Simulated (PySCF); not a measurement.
## Assignment exercise: C$_{8}$H$_{22}$N$_{2}$Zn$_{2}$

Geometry:
```csv
atom,x (Å),y (Å),z (Å)
Zn1,0.867,0.036,1.179
C2,1.934,0.521,2.771
C3,1.407,1.737,3.532
N4,-0.735,-1.201,0.859
C5,-1.887,-0.889,1.683
C6,-0.395,-2.607,0.982
Zn7,-0.866,-0.549,-1.064
C8,-2.065,-0.760,-2.619
C9,-1.724,0.156,-3.793
N10,0.832,0.567,-0.791
C11,1.969,0.068,-1.540
C12,0.655,1.987,-1.029
H13,1.975,-0.353,3.446
H14,2.977,0.702,2.455
H15,0.379,1.583,3.901
H16,1.384,2.642,2.902
H17,2.023,1.986,4.416
H18,-1.702,-1.098,2.756
H19,-2.153,0.179,1.602
H20,-2.784,-1.472,1.390
H21,0.484,-2.856,0.362
H22,-1.222,-3.270,0.657
H23,-0.148,-2.888,2.026
H24,-3.106,-0.591,-2.293
H25,-2.038,-1.817,-2.942
H26,-1.790,1.221,-3.517
H27,-2.395,0.012,-4.659
H28,-0.697,-0.007,-4.160
H29,2.914,0.576,-1.260
H30,2.117,-1.012,-1.363
H31,1.844,0.204,-2.634
H32,0.482,2.213,-2.100
H33,1.538,2.579,-0.713
H34,-0.213,2.376,-0.470
```

- structure optimised with PBE0-D3(BJ)/def2-SVP
- shielding tensors at PBE0/pcSseg-1 (pcSseg-2 on Zn) (GIAO)
- code: PySCF 2.14.0 with density-fitted response routines
- non-relativistic, one conformer, fast rotation and ring inversion assumed for equivalent nuclei, gas phase

Referencing at the same level of theory: ¹³C (σ = 184.41 ppm) and ¹H (σ = 31.27 ppm) against TMS.

Task: Assign these signals to the numbered atoms. ¹³C{¹H} NMR (computed): δ 43.6, 14.9, -1.8.

Result: 
43.6 → C5/C6/C11/C12, carbon bonded to N, 3 H
14.9 → C3/C9, carbon bonded to C, 3 H
-1.8 → C2/C8, carbon bonded to C, Zn, 2 H

Task: Assign these signals to the numbered atoms. ¹H NMR (400 MHz, computed): δ 2.51 (s, 12H), 1.25 (t, 6H), 0.31 (q, 4H).

Result: 
2.51 → H18/H19/H20/H21/H22/H23/H29/H30/H31/H32/H33/H34, hydrogen on a carbon bonded to N
1.25 → H15/H16/H17/H26/H27/H28, hydrogen on a carbon bonded to C
0.31 → H13/H14/H24/H25, hydrogen on a carbon bonded to C, Zn

Shifts are as computed, not scaled to solution data. Of 1313 compounds with measured shifts, 239 miss one by over three times the rms of a fit or turn the order of signals round; such compounds aren't used in these exercises. Multiplicities follow the n + 1 count of equivalent neighbours, as no J values were calculated; m marks all less simple cases, F and P coupling included.

Time and hardware: the PBE0/pcSseg-1 Zn:pcSseg-2 NMR shielding run behind this (34 atoms in its input) took 2 min of wall time on 2 threads of Intel Xeon 6975P-C, with a peak memory of 3.9 GiB. The host was shared with other jobs, which can slow a run.
